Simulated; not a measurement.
All-electron atom: Sg in [Rn] 5f14 6d3 7s2 7f1 (not the ground configuration).

Method: scalar-relativistic Kohn-Sham, PBE, spin-unpolarised, spherical densities, finite nucleus; Fermi nuclear charge, rms radius 5.97 fm (estimated from 0.836 A^(1/3) + 0.57 fm); computed with a radial shooting solver on a logarithmic mesh with Libxc functionals.

Energy parts (hartree):
total: -40454.1394
kinetic: 51249.1392
electron-nucleus: -105733.2251
Hartree: 14643.8405
exchange-correlation: -613.8939

Orbitals (lengths in bohr, moments of r in powers of bohr):
orbital  occ.  eigenvalue (hartree)      <r>
1s          2             -6089.679  0.01087
2s          2             -1207.316  0.04558
2p          6             -941.1650  0.04466
3s          2             -318.4791   0.1184
3p          6             -246.8084   0.1263
3d         10             -197.9984   0.1159
4s          2             -88.06250   0.2530
4p          6             -64.80637   0.2796
4d         10             -46.20442   0.2886
4f         14             -28.14375   0.2762
5s          2             -21.56388   0.5059
5p          6             -13.96688   0.5794
5d         10              -7.39763   0.6616
6s          2              -3.62179    1.080
6p          6              -1.77109    1.365
5f         14              -1.38674   0.8614
7s          2              -0.47668    2.793
6d          3              -0.39038    2.159
7f          1              -0.01347    28.68

The highest occupied level is 7f at -0.367 eV. The electron density at the nucleus is 2.341e+07 e/bohr^3 (large components only). The density falls to 0.001 e/bohr^3 at r = 4.46 bohr.

The run behind this took 0.33 s on one thread (processor not recorded).
